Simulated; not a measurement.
`N=C(O)Cl` + SiH₄ → `N=C([SiH3])Cl` + H₂O  (formal exchange of groups at a C–O bond)

Program: an electronic-structure code. Geometries: PBE0-D4/def2-TZVP. ΔE: electronic, gas phase. CBS: MP2 limit from def2 TZ/QZ plus the TZ coupled-cluster correction, frozen cores. This one scheme is used for every species. DFT in def2-TZVPP. One conformer a species, not always the lowest.

`N=C(O)Cl`:

Z-matrix (Å, degrees):
```
C
O 1 1.330
Cl 1 1.737 2 109.8
N 1 1.250 2 123.7 3 -180.0
H 2 0.968 1 106.1 3 180.0
H 4 1.012 1 113.2 2 -179.9
```

SiH₄:

Z-matrix (Å, degrees):
```
Si
H 1 1.485
H 1 1.485 2 109.5
H 1 1.485 2 109.5 3 -120.0
H 1 1.485 2 109.5 3 120.0
```

`N=C([SiH3])Cl`:

```xyz
8

N     0.427    1.448    0.889
C    -0.024    0.731   -0.027
Si    0.010   -1.162   -0.013
Cl   -0.777    1.395   -1.504
H     0.329    2.450    0.723
H     0.772   -1.609   -1.204
H    -1.391   -1.639   -0.105
H     0.653   -1.615    1.240
```

H₂O:

Cartesian coordinates in Å:
```
O 0.065 0.266 0.277
H -0.759 0.091 -0.183
H 0.694 -0.356 -0.095
```

```
             level  ΔE (eV)
            PBE-D4    -0.12
SCS-MP2/def2-TZVPP    -0.19
```

Question: What does CCSD(T)/CBS give? (Estimate.)

Answer: Computed: -0.29 eV. The listed levels differ from it by 0.17, 0.10 eV.

Largest T1 diagnostic among the species: 0.013.

The D4 term adds −0.06 eV with B3LYP and −0.03 eV with PBE0; it sums over pairs of atoms, weighted by their polarisabilities, and B3LYP, whose exchange is more repulsive, gets the larger term. At CCSD(T), def2-SVP lies +0.38 eV from the extrapolated value and def2-TZVPP +0.09 eV. Leaving LDA and LC-ωPBE aside and taking each functional with its dispersion term where it has one, the values, not all of them listed here, spread over 0.14 eV, from BLYP-D4 to B97M-V. LDA lies +0.13 eV from PBE without D4.

B3LYP here is the variant with VWN-RPA as its local correlation; programs differ in this.

CCSD(T)/CBS has its own doubt, a few kJ/mol and more with outer-core shells, so smaller differences from it don't rank the levels.

Wall times of runs on species here (3 to 8 atoms): CCSD(T)/def2-SVP single point (4 runs), 0.15 to 5 s each; PBE-D4/def2-TZVPP single point (4 runs), 0.25 to 8 s each; PBE0-D4/def2-TZVPP single point (4 runs), 0.2 to 8.6 s each; LC-wPBE/def2-TZVPP single point (2 runs), 1.8 to 6.5 s each; PBE0-D4/def2-TZVP relaxation (4 runs), 0.8 to 54 s each; PBE0-D4/def2-TZVP vibrational analysis (4 runs), 0.8 s to 4.1 min each. They ran on 2 threads of Arm Neoverse V1 or Intel Xeon at 2.5 GHz (where recorded). Some hosts were shared, and the program was a development build.
